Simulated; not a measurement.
The numbers below are computed, except where a source is named.
Species: Ni XXIV. Configuration: [He] 2s2 2p1.

Code: a radial shooting solver on a logarithmic mesh with Libxc functionals. Model: scalar-relativistic Kohn-Sham, PBE, spin-polarised, spherical densities, finite nucleus; open shells are filled with parallel spins first; Fermi nuclear charge, rms radius 3.7757 fm.

Energy parts (hartree):
part                       energy
total                 -1024.85915
kinetic                1044.30527
electron-nucleus      -2131.98977
Hartree                  88.86146
exchange-correlation    -26.03612

Orbitals (lengths in bohr, moments of r in powers of bohr; <r^-3> diverges for s and p1/2; r(max) is where P^2 peaks; r(90%) holds 90 % of the orbital's charge):
| orbital | occ. | eigenvalue (hartree) | <r^-3> | <r^4> | r(max) | r(90%) |
|---|---|---|---|---|---|---|
| 1s up | 1 | -355.0973 | - | 0.00003866 | 0.03534 | 0.0960 |
| 1s down | 1 | -354.8358 | - | 0.00003853 | 0.03533 | 0.0960 |
| 2s up | 1 | -78.99410 | - | 0.005908 | 0.1943 | 0.345 |
| 2s down | 1 | -78.50635 | - | 0.005981 | 0.1947 | 0.346 |
| 2p up | 1 | -75.83311 | 769.3 | 0.003901 | 0.1535 | 0.312 |
| 2p down | 0 | -75.25452 | 765.8 | 0.003964 | 0.1539 | 0.313 |

The highest occupied level is 2p up at -2063.5 eV. Spin moment in Bohr magnetons: 1. Summed over all electrons, <r^2> = 0.1727 bohr^2, which gives a Langevin (diamagnetic) susceptibility term of -0.137 x 10^-6 cm^3/mol. The density falls to 0.001 e/bohr^3 at r = 0.72 bohr.

Run time: the calculation behind this took 0.08 s (wall time) on one thread (processor not recorded).
